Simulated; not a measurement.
Reaction (formal exchange of groups at the Si–Al bond): `CO[SiH2][AlH][CH3]` + `O[SiH](O)F` → `CO[SiH2][Si](O)(O)F` + `[CH3][AlH2]`

Gas-phase electronic energies from the program, PBE0-D4/def2-TZVP geometries. CBS: MP2 limit from def2 TZ/QZ plus the TZ coupled-cluster correction, frozen cores. This one scheme is used for every species. DFT in def2-TZVPP. B3LYP here is the variant with VWN-RPA as its local correlation; programs differ in this. Each species was taken in one conformer, which may not be the lowest.

```
             level  ΔE (kJ/mol)
         r2SCAN-D4          9.4
           ωB97M-V          6.1
            r2SCAN          9.8
             B3LYP          7.7
     HF/def2-TZVPP          7.3
     HF/def2-QZVPP          7.3
    MP2/def2-QZVPP          9.7
SCS-MP2/def2-QZVPP          9.0
```

**Question.** What does CCSD(T)/CBS give? (Best estimate.)

**Answer.** The program gave: +10.4 kJ/mol. The listed levels differ from it by -1.0, -4.3, -0.6, -2.7, -3.1, -3.1, -0.7, -1.4 kJ/mol.

Largest T1 diagnostic among the species: 0.012.

The D4 term adds −3.1 kJ/mol with B3LYP and −1.6 kJ/mol with PBE0; it sums over pairs of atoms, weighted by their polarisabilities, and B3LYP, whose exchange is more repulsive, gets the larger term.

CCSD(T)/CBS has its own doubt, a few kJ/mol and more with outer-core shells, so smaller differences from it don't rank the levels.

Wall times of runs on species here (7 to 14 atoms): PBE0-D4/def2-TZVPP single point (4 runs), 1.2 to 4.8 s each on 2 to 4 threads, plus one NVIDIA H100 GPU for one of the runs; CCSD(T)/def2-QZVPP single point (2 runs), 5.5 s to 6.2 min each on 2 threads, plus one NVIDIA H100 GPU for one of the runs. They ran on AMD EPYC 7R13 or Arm Neoverse V1 (where recorded). Some hosts and some GPUs were shared, and the program was a development build.
